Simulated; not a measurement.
Ligand exchange: C3H7Cl + BH2I → C2H4ClI + BH2(CH3)

Species: C3H7Cl (2-chloropropane) `CC(C)Cl`, singlet; BH2I `BI`, singlet; C2H4ClI `CC(Cl)I`, singlet; BH2(CH3), singlet. The partners trade CH3 for I: C–CH3 and B–I bonds give way to C–I and B–CH3.

Shapes, held fixed at every level: PBE0-D4/def2-TZVP. Programs: an electronic-structure code. The zero-point and thermal change to 298 K, harmonic and unscaled (PBE0-D4/def2-TZVP), is -5.6 kJ/mol.

```tsv
level	kind	ΔH(298 K) (kJ/mol)	less CCSD(T)/def2-TZVPP
HF/def2-TZVPP	Hartree–Fock	+97.5	+7.3
SPW92/def2-TZVPP	LDA	+85.4	-4.8
PBE0-D4/def2-TZVPP	global hybrid	+86.1	-4.1
wB97M-V/def2-TZVPP	range-separated hybrid	+83.7	-6.5
MP2/def2-TZVPP	perturbation theory	+87.8	-2.4
CCSD/def2-SVP	coupled cluster or CI	+104.8	+14.6
CCSD(T)/def2-TZVPP	coupled cluster or CI	+90.2	0.0
```

The highest level, CCSD(T)/def2-TZVPP, gives ΔH(298 K) = +90.2 kJ/mol; the levels span +83.7 to +104.8. The column of differences is taken from that level and isn't an error. No measured value is set beside it here. For atoms past krypton def2 sets carry core potentials with scalar relativity. Outer-core shells of I are correlated, in sets that cover them unevenly.

Run times: 24 timed runs behind this (inputs of 4 to 11 atoms) took 0.35 s to 6.8 min of wall time each (median 3.8 s), on 2 to 4 threads of Arm Neoverse V1 (where recorded). Some hosts were shared with other jobs. The program was a development build.
